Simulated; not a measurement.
Stepwise reaction of `C=C[Si](N)([SiH3])[SiH3]` with water, as a gas-phase model of exchange steps in deposition or etching. ΔE in kJ/mol.

Program: an electronic-structure code. Geometries: PBE0-D4/def2-TZVP. ΔE: electronic, gas phase. CCSD(T)/CBS is the MP2 limit (def2-TZVPP, def2-QZVPP) plus CCSD(T) − MP2 in def2-TZVPP, frozen cores. This one scheme is used for every species. DFT in def2-TZVPP. B3LYP here is the variant with VWN-RPA as its local correlation; programs differ in this. One conformer a species, not always the lowest.

```json
{"step": "1", "reaction": "`C=C[Si](N)([SiH3])[SiH3]` + H₂O → `C=C[Si](N)(O)[SiH3]` + SiH₄", "PBE-D4": "-84.4", "B3LYP-D4": "-106.1", "ωB97M-V": "-112.9", "CCSD(T)/CBS": "-103.9"}
{"step": "2", "reaction": "`C=C[Si](N)(O)[SiH3]` + H₂O → `C=C[Si](N)(O)O` + SiH₄", "PBE-D4": "-101.3", "B3LYP-D4": "-122.5", "ωB97M-V": "-130.1", "CCSD(T)/CBS": "-122.0"}
```

Problem. By hand: ΔE of the 2 steps together at CCSD(T)/CBS.

Solution. (-103.9) + (-122.0) = -225.9 kJ/mol, or -113.0 kJ/mol a step.

In ΔE each step is lower than the one before. All are downhill at CCSD(T)/CBS. PBE-D4 differs from CCSD(T)/CBS by 19.5 to 20.7 kJ/mol a step. Isolated molecules leave out the surface, adducts and barriers. Largest T1 diagnostic: 0.013.

Wall-clock times of runs on species here: PBE0-D4/def2-TZVP relaxation (5 runs), 0.8 to 54 s each. They ran on 2 to 3 threads of AMD EPYC 7R13 (where recorded), plus one NVIDIA H100 GPU for 3 of the runs. Some shared hosts and GPUs; development build.
